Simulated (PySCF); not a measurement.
**Nonlinear optical response: `C#Cc1ccc(OC)cc1`, C$_{9}$H$_{8}$O**

Cartesian coordinates in Å; atom numbers follow the order of the lines, from 1:
```xyz
18

C    -4.671    0.080    0.520
C    -3.462    0.004    0.440
C    -2.040   -0.088    0.345
C    -1.240    1.063    0.361
C     0.146    0.982    0.269
C     0.764   -0.270    0.158
O     2.093   -0.455    0.063
C     2.937    0.662    0.073
C    -0.026   -1.430    0.141
C    -1.403   -1.339    0.233
H    -5.740    0.148    0.591
H    -1.718    2.041    0.447
H     0.735    1.899    0.284
H     3.962    0.283   -0.014
H     2.847    1.236    1.013
H     2.733    1.338   -0.776
H     0.475   -2.395    0.053
H    -2.011   -2.246    0.219
```

Theory: PySCF, quadratic response CAM-B3LYP/aug-cc-pVDZ first hyperpolarisability, Taylor convention, gas phase. Geometry: PBE0-D3(BJ)/def2-SVP.

(1) Give β for the processes computed.

(2) Which lowest excitations, dipole and polarisabilities go with it?

Results:

(1) In 10⁻³⁰ esu, Taylor convention; the vector part is βᵢ = ⅓ Σⱼ (βᵢⱼⱼ + βⱼᵢⱼ + βⱼⱼᵢ); β∥ is 3/5 of the vector part along the dipole, the dipole points from − to +:
```
                   process  λ (nm)  β vector norm    β∥  β HRS  depolarisation ratio
           static β(0;0,0)       ∞           6.07  2.81   2.55                  4.76
second harmonic β(−2ω;ω,ω)    1907           6.53  3.04   2.75                  4.77
         Pockels β(−ω;ω,0)    1907           6.22  2.88      –                     –
second harmonic β(−2ω;ω,ω)    1064           7.80  3.65   3.27                  4.77
         Pockels β(−ω;ω,0)    1064           6.57  3.05      –                     –
```

(2) S1 4.89 eV (f = 0.039); S2 5.07 eV (f = 0.414); S3 5.57 eV (f = 0.013); dipole 2.05 D; isotropic α 117.5 au static, 118.1 au at 1907 nm, 119.5 au at 1064 nm, 120.0 au at 953.5 nm, 126.3 au at 532 nm.

Timing: the PySCF run behind this (18 atoms in its input) took 92 s of wall time on one thread of Arm Neoverse V1, with a peak memory of 1.3 GiB. The host was shared with other jobs.
